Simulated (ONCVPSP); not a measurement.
## Pseudopotential generation for Th (Z = 90): ONCV, PBE, scalar-relativistic.

The input file (ONCVPSP 4.0.1):

```
# ATOM AND REFERENCE CONFIGURATION
# atsym  z   nc   nv     iexc    psfile
  Th 90.00   13    4        4      upf
#
#   n    l    f
    1    0    2.00
    2    0    2.00
    2    1    6.00
    3    0    2.00
    3    1    6.00
    3    2   10.00
    4    0    2.00
    4    1    6.00
    4    2   10.00
    4    3   14.00
    5    0    2.00
    5    1    6.00
    5    2   10.00
    6    0    2.00
    6    1    6.00
    6    2    2.50
    7    0    1.50
#
# PSEUDOPOTENTIAL AND OPTIMIZATION
# lmax
    3
#
#   l,   rc,      ep,       ncon, nbas, qcut
    0    2.55    0.00    4    8    5.70
    1    2.45    0.00    3    7    6.20
    2    3.90    0.00    4    8    4.90
    3    3.40    0.07    4    8    3.60
#
# LOCAL POTENTIAL
# lloc, lpopt,  rc(5),   dvloc0
    4    5    2.25    2.00
#
# VANDERBILT-KLEINMAN-BYLANDER PROJECTORs
# l, nproj, debl
    0    2    3.30
    1    2    1.80
    2    2    2.10
    3    3    2.80
#
# MODEL CORE CHARGE
# icmod, fcfact, rcfact
    1    0.45    0.00
#
# LOG DERIVATIVE ANALYSIS
# epsh1, epsh2, depsh
   -3.00    5.00    0.02
#
# OUTPUT GRID
# rlmax, drl
    6.00    0.01
#
# TEST CONFIGURATIONS
# ncnf
    4
# nvcnf
#   n    l    f
    4
    6    0    2.00
    6    1    6.00
    6    2    2.00
    7    0    2.00
#
    4
    6    0    2.00
    6    1    6.00
    6    2    2.00
    7    0    1.00
#
    4
    6    0    2.00
    6    1    6.00
    6    2    2.00
    7    0    0.00
#
    4
    6    0    1.00
    6    1    6.00
    6    2    2.00
    7    0    2.00
#
```

Command:

```bash
oncvpsp.x < Th.dat > Th.out
```

Output (shortened: citation, most of the input echo, consistency checks and plot data are left out):

```
ONCVPSP  (Optimized Norm-Conservinng Vanderbilt PSeudopotential)
scalar-relativistic version 4.0.1

#   n    l    f        energy (Ha)
    1    0    2.00    -4.0447530E+03
    2    0    2.00    -7.5000703E+02
    2    1    6.00    -6.2729123E+02
    3    0    2.00    -1.8796047E+02
    3    1    6.00    -1.5371592E+02
    3    2   10.00    -1.2309257E+02
    4    0    2.00    -4.7244915E+01
    4    1    6.00    -3.6054475E+01
    4    2   10.00    -2.4478417E+01
    4    3   14.00    -1.2085086E+01
    5    0    2.00    -1.0389671E+01
    5    1    6.00    -6.9829963E+00
    5    2   10.00    -3.3200451E+00
    6    0    2.00    -1.6665655E+00
    6    1    6.00    -8.3974899E-01
    6    2    2.50    -1.0252597E-01
    7    0    1.50    -1.5482162E-01

Reference configufation results
  iterations    23
  all-electron total energy (Ha)   -2.64475871D+04

Begin loop to  construct optimized pseudo wave functions
and semi-local pseudopoentials for all angular momenta

Calculating optimized projector #   1

 for l=   0

    Fraction of norm inside rc  0.967728
    Optimizing pswf for qcut=   5.69 a_B^-1,  ecut=  16.21 Ha
    Residual kinetic energy error=  5.40D-08 Ha

    Energy error per electron        Cutoff
         Ha          eV             Ha
         0.01000     0.27211        7.31
         0.00100     0.02721        9.81
         0.00010     0.00272       11.72
         0.00001     0.00027       13.19

Calculating optimized projector #   2

 for l=   0

    Fraction of norm inside rc  0.098942
    Optimizing pswf for qcut=   5.69 a_B^-1,  ecut=  16.21 Ha
    Residual kinetic energy error=  1.21D-07 Ha

    Energy error per electron        Cutoff
         Ha          eV             Ha
         0.01000     0.27211        6.25
         0.00100     0.02721        9.28
         0.00010     0.00272       11.62
         0.00001     0.00027       13.35

   Wellstate for l =  1  n =  8
     eigenvalue =   0.9603
     asymptotic potential =   1.4603
     half-point radius =  5.2914

Calculating optimized projector #   1

 for l=   1

    Fraction of norm inside rc  0.832302
    Optimizing pswf for qcut=   6.19 a_B^-1,  ecut=  19.17 Ha
    Residual kinetic energy error=  1.23D-07 Ha

    Energy error per electron        Cutoff
         Ha          eV             Ha
         0.01000     0.27211        8.27
         0.00100     0.02721       11.50
         0.00010     0.00272       13.93
         0.00001     0.00027       15.89

Calculating optimized projector #   2

 for l=   1

    Fraction of norm inside rc  0.111072
    Optimizing pswf for qcut=   6.19 a_B^-1,  ecut=  19.17 Ha
    Residual kinetic energy error=  1.94D-07 Ha

    Energy error per electron        Cutoff
         Ha          eV             Ha
         0.01000     0.27211        8.20
         0.00100     0.02721       11.86
         0.00010     0.00272       14.46
         0.00001     0.00027       16.38

   Wellstate for l =  2  n = 10
     eigenvalue =   1.9975
     asymptotic potential =   2.4975
     half-point radius =  7.4795

Calculating optimized projector #   1

 for l=   2

    Fraction of norm inside rc  0.752150
    Optimizing pswf for qcut=   4.90 a_B^-1,  ecut=  12.00 Ha
    Residual kinetic energy error=  1.07D-09 Ha

    Energy error per electron        Cutoff
         Ha          eV             Ha
         0.01000     0.27211        3.29
         0.00100     0.02721        4.76
         0.00010     0.00272        6.11
         0.00001     0.00027        7.23

Calculating optimized projector #   2

 for l=   2

    Fraction of norm inside rc  0.174621
    Optimizing pswf for qcut=   4.90 a_B^-1,  ecut=  12.00 Ha
    Residual kinetic energy error=  7.63D-08 Ha

    Energy error per electron        Cutoff
         Ha          eV             Ha
         0.01000     0.27211        4.40
         0.00100     0.02721        5.73
         0.00010     0.00272        7.00
         0.00001     0.00027        8.40

WARNING wellstate: localized bound state found for n= 5 l= 3
WARNING this state with energy -0.12128029
WARNING will be used for the first projector

   Wellstate for l =  3  n =  9
     eigenvalue =   2.6787
     asymptotic potential =   3.1787
     half-point radius =  6.0006

   Wellstate for l =  3  n = 11
     eigenvalue =   5.4787
     asymptotic potential =   5.9787
     half-point radius =  5.7477

Calculating optimized projector #   1

 for l=   3

    Fraction of norm inside rc  0.963072
    Optimizing pswf for qcut=   3.60 a_B^-1,  ecut=   6.47 Ha
    Residual kinetic energy error=  1.40D-02 Ha

    Energy error per electron        Cutoff
         Ha          eV             Ha
         0.01000     0.27211        7.62
         0.00100     0.02721       21.56
         0.00010     0.00272       26.65
         0.00001     0.00027       38.86

Calculating optimized projector #   2

 for l=   3

    Fraction of norm inside rc  0.217102
    Optimizing pswf for qcut=   3.60 a_B^-1,  ecut=   6.47 Ha
    Residual kinetic energy error=  2.29D-01 Ha

    Energy error per electron        Cutoff
         Ha          eV             Ha
         0.01000     0.27211       28.37
         0.00100     0.02721       32.20
         0.00010     0.00272       47.24
         0.00001     0.00027       74.79

Calculating optimized projector #   3

 for l=   3

    Fraction of norm inside rc  0.160799
    Optimizing pswf for qcut=   3.60 a_B^-1,  ecut=   6.47 Ha
    Residual kinetic energy error=  8.02D-01 Ha

    Energy error per electron        Cutoff
         Ha          eV             Ha
         0.01000     0.27211       36.51
         0.00100     0.02721       43.06
         0.00010     0.00272       60.40
         0.00001     0.00027       98.11

Construct Vanderbilt / Kleinmman-Bylander projectors

B matrix Hermiticity error, ll=   0
   1   2    1.4002E-04

  Orthonormal projector coefficients  5.2576E+00 -4.9906E-01

B matrix Hermiticity error, ll=   1
   1   2   -1.7200E-04

  Orthonormal projector coefficients  3.4267E+00 -3.4539E-01

B matrix Hermiticity error, ll=   2
   1   2   -7.3074E-05

  Orthonormal projector coefficients  7.3860E-01  1.6912E-01

B matrix Hermiticity error, ll=   3
   1   2   -2.5019E-04
   1   3   -4.5941E-04
   2   3   -1.4953E-04

  Orthonormal projector coefficients -2.1594E+01  1.0814E+01 -1.4684E+00

Model core correction analysis
  based on d2Exc/dn_idn_j

d2excae - all-electron derivatives

   -2.445932D-02   -1.940071D-02   -5.359273D-03   -1.572779D-03
   -1.940122D-02   -2.078332D-02   -9.974795D-03   -2.787805D-03
   -5.375611D-03   -1.009456D-02   -1.311468D-02   -8.661692D-03
   -1.603163D-03   -3.030056D-03   -9.283401D-03   -9.578309D-03

d2excps - pseudofunction derivatives with no core correction

   -3.798349D-02   -2.438756D-02   -6.939619D-03   -3.122989D-03
   -2.438956D-02   -2.321950D-02   -1.063573D-02   -3.358495D-03
   -6.956281D-03   -1.075550D-02   -1.295624D-02   -8.798584D-03
   -3.154194D-03   -3.600750D-03   -9.420356D-03   -9.762759D-03

rms 2nd derivative error    3.952980E-03

Polynomial model core charge

d2excps - pseudofunction derivatives with core correction

   -2.117475D-02   -1.845686D-02   -6.113399D-03   -1.363936D-03
   -1.845728D-02   -2.067598D-02   -1.036578D-02   -2.766941D-03
   -6.129763D-03   -1.048553D-02   -1.296428D-02   -8.700036D-03
   -1.394303D-03   -3.009160D-03   -9.321744D-03   -9.562554D-03

rms 2nd derivative error    9.400439E-04

Pseudoatom total energy  -36.114912

Diagnostic tests using Vanderbilt-Kleinman-Bylander pseudopotentials
  1 or more projectors used as specified by nproj input data

   l    rcore       rmatch      e in        delta e   norm test  slope test

   0   2.5605040   2.6382465  -1.6665655   0.0000005   1.0001540   1.0001459
   0   2.5605040   2.6382465  -0.1548216   0.0000010   1.0000208   1.0000172

   1   2.4554981   2.5300523  -0.8397490  -0.0000020   1.0000901   1.0000953
   1   2.4554981   2.5300523   0.9602510   0.0000274   1.0001914   1.0001914

   2   3.9154537   4.0343354  -0.1025260  -0.0000001   1.0000220   1.0000247
   2   3.9154537   4.0343354   1.9974740   0.0000057   1.0000805   1.0000805

run_diag: lschvkbb ERROR   1   3 100 -1.21280291E-01 -1.83408321E-01
   3   3.4121533   3.5157537  -0.1212803  -0.0621280 135.1121182 119.7147332
   3   3.4121533   3.5157537   2.6787197   0.0000300   1.0007728   1.0007728
run_diag: lschvkbbe ERROR   3   7   3  60  5.47871971E+00  6.07659168E+00
   3   3.4121533   3.5157537   5.4787197   0.5978720   1.6395104   0.2880449

 Testing for bound ghosts
   n   l    E NL Schr. Eq   E Basis Diag.   E Cutoff

   1   0       -1.666565       -1.666564     40.45
   2   0       -0.154821       -0.144217     40.45

   2   1       -0.839751       -0.839745     37.05

   3   2       -0.102526       -0.102423     22.50

       3                       -0.121552     42.51  WARNING - GHOST(-)
       3                       -0.067802     42.51  WARNING - GHOST(-)

 Testing for highly-localized positive-energy ghosts
       l    <radius>/rc     E Basis Diag.   E Cutoff

       3        0.450758       19.037756     42.51  WARNING - GHOST(+)

Test configuration 0

   n   l     f        eae           eps        diff
   1   0  2.0000-4044.75297677
   2   0  2.0000 -750.00703364
   2   1  6.0000 -627.29123075
   3   0  2.0000 -187.96047066
   3   1  6.0000 -153.71592494
   3   2 10.0000 -123.09257319
   4   0  2.0000  -47.24491532
   4   1  6.0000  -36.05447538
   4   2 10.0000  -24.47841695
   4   3 14.0000  -12.08508640
   5   0  2.0000  -10.38967125
   5   1  6.0000   -6.98299628
   5   2 10.0000   -3.32004509
   6   0  2.0000   -1.66656555   -1.66656500    5.46D-07
   6   1  6.0000   -0.83974899   -0.83975098   -1.99D-06
   6   2  2.5000   -0.10252597   -0.10252605   -7.36D-08
   7   0  1.5000   -0.15482162   -0.15482061    1.01D-06

    Total energies and differences
      AE_ref= -2.64475871D+04  AE_tst= -2.64475871D+04  dif=  0.00D+00
      PS_ref= -3.61149118D+01  PS_tst= -3.61149118D+01  dif=  2.34D-13
      PSP excitation error= -2.34D-13

Test configuration 1

   n   l     f        eae           eps        diff
   1   0  2.0000-4044.77262417
   2   0  2.0000 -750.02767803
   2   1  6.0000 -627.31186251
   3   0  2.0000 -187.98095649
   3   1  6.0000 -153.73640366
   3   2 10.0000 -123.11313546
   4   0  2.0000  -47.26523905
   4   1  6.0000  -36.07479556
   4   2 10.0000  -24.49875477
   4   3 14.0000  -12.10541337
   5   0  2.0000  -10.40984848
   5   1  6.0000   -7.00316370
   5   2 10.0000   -3.34035729
   6   0  2.0000   -1.68632397   -1.68550943    8.15D-04
   6   1  6.0000   -0.85732192   -0.85728845    3.35D-05
   6   2  2.0000   -0.11335384   -0.11354765   -1.94D-04
   7   0  2.0000   -0.16218863   -0.16207358    1.15D-04

    Total energies and differences
      AE_ref= -2.64475871D+04  AE_tst= -2.64476124D+04  dif= -2.52D-02
      PS_ref= -3.61149118D+01  PS_tst= -3.61401324D+01  dif= -2.52D-02
      PSP excitation error= -7.00D-06

Test configuration 2

   n   l     f        eae           eps        diff
   1   0  2.0000-4044.99569928
   2   0  2.0000 -750.24990932
   2   1  6.0000 -627.53409367
   3   0  2.0000 -188.20326406
   3   1  6.0000 -153.95871245
   3   2 10.0000 -123.33538833
   4   0  2.0000  -47.48758029
   4   1  6.0000  -36.29712088
   4   2 10.0000  -24.72105351
   4   3 14.0000  -12.32771647
   5   0  2.0000  -10.63197385
   5   1  6.0000   -7.22516764
   5   2 10.0000   -3.56201572
   6   0  2.0000   -1.90733958   -1.90737924   -3.97D-05
   6   1  6.0000   -1.07788458   -1.07787914    5.44D-06
   6   2  2.0000   -0.31794368   -0.31798501   -4.13D-05
   7   0  1.0000   -0.34753966   -0.34752611    1.35D-05

    Total energies and differences
      AE_ref= -2.64475871D+04  AE_tst= -2.64473593D+04  dif=  2.28D-01
      PS_ref= -3.61149118D+01  PS_tst= -3.58870463D+01  dif=  2.28D-01
      PSP excitation error= -2.14D-05

Test configuration 3

   n   l     f        eae           eps        diff
   1   0  2.0000-4045.25366656
   2   0  2.0000 -750.50681002
   2   1  6.0000 -627.79098846
   3   0  2.0000 -188.46018540
   3   1  6.0000 -154.21563114
   3   2 10.0000 -123.59225169
   4   0  2.0000  -47.74443584
   4   1  6.0000  -36.55393882
   4   2 10.0000  -24.97782733
   4   3 14.0000  -12.58449055
   5   0  2.0000  -10.88823896
   5   1  6.0000   -7.48116931
   5   2 10.0000   -3.81739621
   6   0  2.0000   -2.16075220   -2.16200840   -1.26D-03
   6   1  6.0000   -1.32890912   -1.32897505   -6.59D-05
   6   2  2.0000   -0.54738797   -0.54723504    1.53D-04

    Total energies and differences
      AE_ref= -2.64475871D+04  AE_tst= -2.64469116D+04  dif=  6.76D-01
      PS_ref= -3.61149118D+01  PS_tst= -3.54391175D+01  dif=  6.76D-01
      PSP excitation error= -2.30D-04

Test configuration 4

   n   l     f        eae           eps        diff
   1   0  2.0000-4045.22445384
   2   0  2.0000 -750.47364699
   2   1  6.0000 -627.75779709
   3   0  2.0000 -188.42607590
   3   1  6.0000 -154.18147512
   3   2 10.0000 -123.55805994
   4   0  2.0000  -47.70886212
   4   1  6.0000  -36.51803654
   4   2 10.0000  -24.94162827
   4   3 14.0000  -12.54819279
   5   0  2.0000  -10.84637303
   5   1  6.0000   -7.43692460
   5   2 10.0000   -3.76643029
   6   0  1.0000   -2.06244939   -2.07369111   -1.12D-02
   6   1  6.0000   -1.20490418   -1.20710622   -2.20D-03
   6   2  2.0000   -0.39049351   -0.38974136    7.52D-04
   7   0  2.0000   -0.38999128   -0.39082991   -8.39D-04

    Total energies and differences
      AE_ref= -2.64475871D+04  AE_tst= -2.64457440D+04  dif=  1.84D+00
      PS_ref= -3.61149118D+01  PS_tst= -3.42656724D+01  dif=  1.85D+00
      PSP excitation error= -6.10D-03
```

Note: ghosts flagged at negative energy: f at -1.84 eV (a further GHOST(-) flag falls on a real empty level of the atom); GHOST(+) flagged for f at 518.0 eV. A true bound ghost makes a file unfit for plane-wave use.

The run took about 5.3 s on one core of a shared server CPU.
